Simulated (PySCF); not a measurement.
Shapes and spin states of IrO₂

Method: r2SCAN in PySCF with Ir def2-TZVP with ECP60, O def2-TZVP; scalar-relativistic core potentials, no spin–orbit coupling; density-fitted integrals.

Relaxations began from a few typed shapes and spin states; open shells are unrestricted. The search is not exhaustive: other isomers or separated fragments can lie lower, and high-lying points may rest on an excited occupation.

(1) Which is the lowest minimum found?
A. sextet C2v: Ir–O 2.246 Å (×2), O–O 1.289 Å; Ir–O–O 73.3° (×2), O–Ir–O 33.4°
B. sextet C2v: Ir–O 1.818 Å (×2); O–Ir–O 131.7°
C. quartet C2v: Ir–O 1.724 Å (×2); O–Ir–O 117.5°
D. doublet (⟨S²⟩ 1.37) Cs: Ir–O 1.850 Å, O–O 1.277 Å; Ir–O–O 118.0°
E. sextet C2v: Ir–O 2.166 Å (×2), O–O 1.312 Å; Ir–O–O 72.4° (×2), O–Ir–O 35.3°
F. quartet D∞h: Ir–O 1.768 Å (×2); O–Ir–O 180.0°

Answers

(1) C. The others lie at 113.7 (quartet D∞h, a saddle point), 175.7 (sextet C2v), 326.9 (doublet Cs), 363.8 (sextet C2v), 377.1 (sextet C2v) kJ/mol above it.

Formally Ir is in oxidation state +4, d5, with 3 unpaired electrons (the high-spin count would be 5). The Mulliken spin on Ir is 1.86. The polar-tensor charge on Ir, 0.84, is far below the formal one.

For the lowest minimum: open d and f shells are described by one determinant, and the ground state may have another occupation or spin. Spin–orbit coupling, left out here, can matter for elements this heavy.

The electron or spin density has lower symmetry than the nuclear frame for the quartet D∞h at 113.7 kJ/mol.

Cost: 6 timed runs behind this (inputs of 3 atoms) needed 41 s to 2.1 min of wall time each (median 62 s), on 2 to 8 threads of Arm Neoverse V1 or Arm Neoverse V2 (where recorded). Some hosts were shared with other jobs.
